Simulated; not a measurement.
Values are calculated unless marked as measured or tabulated.
All-electron atom: the technetium ion Tc2+ in [Ar] 3d10 4s2 4p5.5 4d5 5p0.5 (fractional occupations, a model configuration).

Code: a radial shooting solver on a logarithmic mesh with Libxc functionals. Model: Dirac Kohn-Sham, PBEsol, spin-unpolarised, spherical densities, point nucleus; open shells fill j = l - 1/2 first.

Energy parts (hartree):
| part | energy |
|---|---|
| total | -4282.30764 |
| kinetic | 4448.09722 |
| electron-nucleus | -10321.24766 |
| Hartree | 1716.43499 |
| exchange-correlation | -125.59218 |

Orbitals (lengths in bohr, moments of r in powers of bohr; r(max) is where P^2 peaks; r(90%) holds 90 % of the orbital's charge):
orbital	occ.	eigenvalue (hartree)	<r>	r(90%)	r(max)	small-component weight
1s1/2	2	-766.8265	0.03429	0.0615	0.02229	2.46e-02
2s1/2	2	-110.0275	0.1493	0.231	0.1263	5.07e-03
2p1/2	2	-101.5363	0.1271	0.208	0.09815	5.08e-03
2p3/2	4	-97.19421	0.1318	0.214	0.1021	4.90e-03
3s1/2	2	-19.77231	0.4154	0.614	0.3727	1.37e-03
3p1/2	2	-16.50914	0.4092	0.619	0.3596	1.31e-03
3p3/2	4	-15.78268	0.4198	0.634	0.3690	1.27e-03
3d3/2	4	-10.00440	0.3970	0.634	0.3097	1.15e-03
3d5/2	6	-9.86469	0.4005	0.639	0.3124	1.14e-03
4s1/2	2	-3.41312	1.053	1.53	0.9474	3.23e-04
4p1/2	2	-2.45339	1.143	1.69	1.003	2.76e-04
4p3/2	3.5	-2.34275	1.172	1.73	1.028	2.64e-04
4d3/2	4	-0.92667	1.560	2.44	1.240	1.55e-04
4d5/2	1	-0.91454	1.574	2.46	1.251	1.52e-04
5s1/2	0	-0.72074	2.765	4.00	2.463	5.66e-05
5p1/2	0.5	-0.52329	3.269	4.76	2.883	4.13e-05
5p3/2	0	-0.51049	3.340	4.86	2.951	3.99e-05

The highest occupied level is 5p1/2 at -14.239 eV. The configuration is held as typed, so some empty levels lie below it. The density falls to 0.001 e/bohr^3 at r = 3.89 bohr. Summed over all electrons, <r^2> = 35.22 bohr^2, which gives a Langevin (diamagnetic) susceptibility term of -27.9 x 10^-6 cm^3/mol.

Time and hardware: the calculation behind this took 0.13 s of wall time on one thread (processor not recorded).
